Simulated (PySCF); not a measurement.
# Computed vibrations of Pm(OCH3)3

Pm(OCH3)3 (singlet in the valence; each metal's 4f electrons, 4 of them, lie in its core potential, out of spins and levels). PySCF 2.14.0, RKS PBE, Pm lcecp-1-SVP with ECP50, O def2-SVP, C def2-SVP, H def2-SVP; non-relativistic Hamiltonian with scalar-relativistic core potentials where named; density fitting; no spin-orbit coupling. Central differences of gradients.

```xyz
16

Pm    0.0000    0.0000   -0.0094
O     2.1300    0.0048    0.0070
C     3.5211   -0.0010    0.0221
H     3.9506    0.3037   -0.9636
H     3.9367    0.7063    0.7813
H     3.9395   -1.0109    0.2564
O    -1.0692    1.8423    0.0070
C    -1.7597    3.0499    0.0221
H    -2.2383    3.2695   -0.9636
H    -2.5800    3.0562    0.7813
H    -1.0943    3.9172    0.2564
O    -1.0609   -1.8471    0.0070
C    -1.7615   -3.0489    0.0221
H    -1.7123   -3.5732   -0.9636
H    -1.3567   -3.7624    0.7813
H    -2.8452   -2.9063    0.2564
```

Run from Python with OMP_NUM_THREADS=4. Where DIIS fails, smearing, a level shift and second-order steps follow.
It took 4.8 min on 4 threads of AMD EPYC 7R43 64-Core Processor (Zen 3), on a shared host.

Q: What are the harmonic wavenumbers and infrared intensities?

A: Modes are labelled in C3; negative numbers are unstable modes, those under 60 cm⁻¹ near the noise; a finer grid moves soft modes by up to 10 cm⁻¹.
| cm⁻¹ | km/mol | symmetry |
| --- | --- | --- |
| -38 | – | a |
| -37 | – | e |
| -37 | – | e |
| -26 | – | a |
| 47 | 0.2 | e |
| 47 | 0.2 | e |
| 88 | 0.0 | a |
| 152 | 0.4 | e |
| 152 | 0.4 | e |
| 158 | 25.5 | e |
| 158 | 25.5 | e |
| 188 | 100.7 | a |
| 399 | 0.0 | a |
| 413 | 141.1 | e |
| 413 | 141.1 | e |
| 1134 | 0.0 | a |
| 1136 | 8.5 | e |
| 1136 | 8.5 | e |
| 1136 | 2.0 | a |
| 1136 | 9.9 | e |
| 1136 | 9.9 | e |
| 1155 | 669.9 | e |
| 1155 | 669.9 | e |
| 1189 | 0.2 | a |
| 1414 | 7.3 | e |
| 1414 | 7.3 | e |
| 1415 | 0.0 | a |
| 1418 | 2.3 | a |
| 1418 | 7.9 | e |
| 1418 | 7.9 | e |
| 1421 | 62.0 | e |
| 1421 | 62.0 | e |
| 1427 | 0.0 | a |
| 2874 | 320.1 | e |
| 2874 | 320.1 | e |
| 2879 | 0.3 | a |
| 2940 | 0.0 | a |
| 2941 | 93.1 | e |
| 2941 | 93.1 | e |
| 2943 | 0.0 | e |
| 2943 | 0.0 | e |
| 2943 | 175.8 | a |

Q: Is this a minimum?

A: Probably not: 4 unstable, though so soft as to be near the noise; the lowest moves the atoms so:
```
Pm   0.00  0.00 -0.01
O    0.00 -0.01  0.01
C    0.00  0.00  0.04
H    0.01 -0.31 -0.06
H   -0.01  0.24 -0.18
H    0.00  0.08  0.36
O    0.00  0.00  0.01
C    0.00  0.00  0.04
H    0.26  0.17 -0.06
H   -0.21 -0.13 -0.18
H   -0.07 -0.04  0.36
O    0.00  0.00  0.01
C    0.00  0.00  0.04
H   -0.28  0.14 -0.06
H    0.22 -0.11 -0.18
H    0.07 -0.04  0.36
```

An lcecp potential fixes the number of 4f electrons, so in runs with it no electron can move into or out of that shell.
